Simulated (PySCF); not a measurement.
Intended: dimethyl telluride (C2H6Te), singlet, at a GFN2-xTB geometry (core potentials on Te), HF/def2-SV(P) run with PySCF.

PySCF was given this input:
```python
from pyscf import gto, scf

mol = gto.Mole()
mol.atom = '''
C     1.51403960   -0.61814695    0.97361016
Te    0.01637111    0.19648656   -0.35400888
C    -1.60205503   -0.43829160    0.92933228
H     1.38011691   -1.68745138    1.07645886
H     1.66023336   -0.58820779    0.91006010
H     1.44343271   -0.14926988    1.94678120
H    -1.59498997   -1.51573359    1.03418433
H    -2.53486000   -0.12860379    0.47856174
H    -1.50556944    0.02094119    1.90487761
'''
mol.basis = 'def2-sv(p)'
mol.ecp = {'Te': 'def2-sv(p)'}
mol.verbose = 4
mol.build()

mf = scf.RHF(mol)
mf.kernel()
mf.analyze()
```

It wrote (shortened):

```
PySCF version 2.14.0

[INPUT] verbose = 4
[INPUT] num. atoms = 9
[INPUT] num. electrons = 42
[INPUT] charge = 0
[INPUT] spin (= nelec alpha-beta = 2S) = 0
[INPUT] symmetry False subgroup None
[INPUT] Mole.unit = angstrom
[INPUT] Symbol           X                Y                Z      unit          X                Y                Z       unit  Magmom
[...]
nuclear repulsion = 149.059084603819
number of shells = 34
number of NR pGTOs = 133
number of NR cGTOs = 66
basis = def2-sv(p)
ecp = {'Te': 'def2-sv(p)'}

******** <class 'pyscf.scf.hf.RHF'> ********
method = RHF
initial guess = minao
damping factor = 0
level_shift factor = 0
DIIS = <class 'pyscf.scf.diis.CDIIS'>
diis_start_cycle = 1
diis_space = 8
diis_damp = 0
SCF conv_tol = 1e-09
SCF conv_tol_grad = None
SCF max_cycles = 50
direct_scf = True
direct_scf_tol = 1e-13
Set gradient conv threshold to 3.16228e-05
Initial guess from minao.
init E= -309.840333766115
[...]
cycle= 1 E= -334.878081865862  delta_E=  -25  |g|= 2.13  |ddm|= 8.69
[...]
cycle= 2 E= -335.824516218948  delta_E= -0.946  |g|= 0.985  |ddm|= 5.38
[...]
cycle= 3 E= -336.020389105402  delta_E= -0.196  |g|= 0.104  |ddm|= 1.49
[...]
cycle= 4 E= -336.025236481541  delta_E= -0.00485  |g|= 0.048  |ddm|= 0.451
[...]
cycle= 5 E= -336.026146124078  delta_E= -0.00091  |g|= 0.0138  |ddm|= 0.101
[...]
cycle= 6 E= -336.026335342981  delta_E= -0.000189  |g|= 0.00367  |ddm|= 0.065
[...]
cycle= 7 E= -336.026347444992  delta_E= -1.21e-05  |g|= 0.000939  |ddm|= 0.0163
[...]
cycle= 8 E= -336.026348027148  delta_E= -5.82e-07  |g|= 0.000371  |ddm|= 0.00484
[...]
cycle= 9 E= -336.026348098749  delta_E= -7.16e-08  |g|= 8.92e-05  |ddm|= 0.00124
[...]
cycle= 10 E= -336.026348105408  delta_E= -6.66e-09  |g|= 2.47e-05  |ddm|= 0.000997
[...]
cycle= 11 E= -336.026348105965  delta_E= -5.58e-10  |g|= 6.26e-06  |ddm|= 0.000117
[...]
Extra cycle  E= -336.026348105992  delta_E= -2.65e-11  |g|= 2.72e-06  |ddm|= 3.55e-05
converged SCF energy = -336.026348105992
**** SCF Summaries ****
Total Energy =                        -336.026348105991701
Nuclear Repulsion Energy =             149.059084603819059
One-electron Energy =                 -845.556117732806797
Two-electron Energy =                  360.470685022996065
Two-electron Coulomb Energy =          393.156814540099276
DFT Exchange-Correlation Energy =      -32.686129517103211
HOMO-LUMO gap [eV] =                    10.835462862587535
**** MO energy ****
[...]
Dipole moment(X, Y, Z, Debye): -1.52899, -0.63285,  1.24706
```

Question: Diagnose this run.

Answer: Atom 5 was placed far too close to atom 1. The run ends without an error, but with the wrong result: -336.02635 Eh against -346.12904 Eh for the correct input (10.10 Eh). Signs: nuclear repulsion 149.06 Eh in place of 130.78 Eh. Mend: move it back to a bonding distance.
```diff
-H     1.66023336   -0.58820779    0.91006010
+    H     2.48866467   -0.41855255    0.54994310
```
